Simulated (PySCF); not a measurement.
The same groups moved round the core (quinoline silyl+mercapto). All species are isolated molecules in the gas phase. One relaxed conformer stands for each flexible species; it need not be the lowest. Strings in code marks are SMILES.

Level of theory: PySCF 2.14.0 with PBE-D3(BJ)/def2-TZVP // PBE-D3(BJ)/def2-SVP. Delta-SCF ions had no search for a lower state. Excitations are Tamm–Dancoff values on a coarser integration grid. The basis has no diffuse functions, so Rydberg states are missing or too high.

```csv
species,HOMO–LUMO gap (eV),HOMO (eV),vertical ionisation energy (Delta-SCF) (eV),T1 excitation (TDA) (eV)
`[SiH3]c1c(S)ccc2cccnc12` (C–C–S–H torsion 0°),2.77,-5.51,(withheld),2.55
`[SiH3]c1cc(S)c2ccccc2n1` (C–C–S–H torsion 152°),2.93,-5.76,7.97,2.62
`[SiH3]c1cc(S)c2ncccc2c1` (C–C–S–H torsion 180°),2.44,(withheld),7.57,(withheld)
`[SiH3]c1cc(S)cc2cccnc12` (C–C–S–H torsion 0°),2.78,-5.53,7.80,2.54
`c12ncccc1c(cc(S)c2)[SiH3]` (C–C–S–H torsion 180°),2.83,-5.56,(withheld),2.59
`[SiH3]c1ccc(S)c2cccnc12` (C–C–S–H torsion 139°),2.78,-5.67,(withheld),(withheld)
```

Task: Fill in the missing entries.

Result: 
- `[SiH3]c1c(S)ccc2cccnc12` (C–C–S–H torsion 0°), vertical ionisation energy (Delta-SCF) (eV): 7.78
- `[SiH3]c1cc(S)c2ncccc2c1` (C–C–S–H torsion 180°), HOMO (eV): -5.24
- `[SiH3]c1cc(S)c2ncccc2c1` (C–C–S–H torsion 180°), T1 excitation (TDA) (eV): 2.24
- `c12ncccc1c(cc(S)c2)[SiH3]` (C–C–S–H torsion 180°), vertical ionisation energy (Delta-SCF) (eV): 7.82
- `[SiH3]c1ccc(S)c2cccnc12` (C–C–S–H torsion 139°), vertical ionisation energy (Delta-SCF) (eV): 7.93
- `[SiH3]c1ccc(S)c2cccnc12` (C–C–S–H torsion 139°), T1 excitation (TDA) (eV): 2.53
